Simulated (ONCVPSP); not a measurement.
Cutoff test, Nb (Z = 41), ONCV

| Item | Value |
| --- | --- |
| Element | niobium (Nb) |
| Generator | ONCVPSP 4.0.1 |
| Type | optimised norm-conserving Vanderbilt (ONCV) |
| Functional | PBE |
| Relativity | scalar-relativistic |
| Frozen core | [Kr] |
| Valence charge | 5 |
| Reference configuration | 4d3 5s2 |
| Partial waves | 5s: rc 3.20 bohr, ncon 4, nbas 8, qcut 2 1/bohr, 3 projectors, debl 2.3 Ha; p scattering state at 0.29 Ha: rc 2.65 bohr, ncon 4, nbas 8, qcut 2.8 1/bohr, 3 projectors, debl 1.4 Ha; 4d: rc 2.30 bohr, ncon 4, nbas 9, qcut 7.5 1/bohr, 3 projectors, debl 2.7 Ha; f scattering state at 0.41 Ha: rc 2.80 bohr, ncon 4, nbas 9, qcut 4.1 1/bohr, 2 projectors, debl 3.3 Ha |
| Local potential | polynomial inside 2.15 bohr (lpopt 4, dvloc0 4 Ha) |
| Core correction | Teter function fitted to the true core (icmod 2), fcfact 0.6 |

In the p channel the program set the typed energies aside and used 0.050, 1.450, 2.850 Ha.

Problem. For each optimised wave give the share of its norm inside rc, the residual kinetic energy above qcut (Ha) and the cutoffs (Ha) for errors of 10, 1, 0.1 and 0.01 mHa per electron.

Solution.

| wave | norm inside rc | residual KE | 10 mHa | 1 mHa | 0.1 mHa | 0.01 mHa |
| --- | --- | --- | --- | --- | --- | --- |
| 5s | 0.440 | 1.6e-03 | 1.2 | 2.7 | 13.8 | 17.2 |
| s projector 2 | 0.186 | 2.5e-01 | 11.2 | 21.5 | 24.6 | 31.6 |
| s projector 3 | 0.159 | 1.1e+00 | 10.8 | 22.3 | 31.2 | 42.1 |
| p projector 1 | 0.203 | 1.9e-03 | 1.1 | 9.5 | 27.8 | 36.8 |
| p projector 2 | 0.166 | 7.4e-02 | 23.1 | 37.6 | 46.7 | 65.9 |
| p projector 3 | 0.186 | 1.1e-01 | 41.7 | 50.6 | 64.6 | 97.3 |
| 4d | 0.684 | 8.6e-09 | 11.9 | 15.9 | 19.3 | 22.0 |
| d projector 2 | 0.271 | 5.6e-07 | 14.9 | 18.4 | 21.2 | 24.1 |
| d projector 3 | 0.124 | 1.9e-06 | 17.2 | 20.9 | 23.8 | 26.4 |
| f projector 1 | 0.165 | 1.3e-04 | 4.1 | 6.5 | 9.4 | 38.5 |
| f projector 2 | 0.266 | 2.9e-01 | 46.0 | 55.8 | 69.8 | 103.3 |

The occupied waves need 16 Ha and 19 Ha for 1 and 0.1 mHa. The cutoffs count occupied waves only; projector 2 of the f channel, the hardest unoccupied one, needs 56 Ha at the loose tolerance. Note: ghosts flagged at negative energy: p at -27.1 eV (a further GHOST(-) flag falls on a real empty level of the atom); GHOST(+) flags only above 600 eV. A true bound ghost makes a file unfit for plane-wave use.

Timing: the ONCVPSP run behind this needed 5.7 s (wall time) on one thread (processor not recorded).
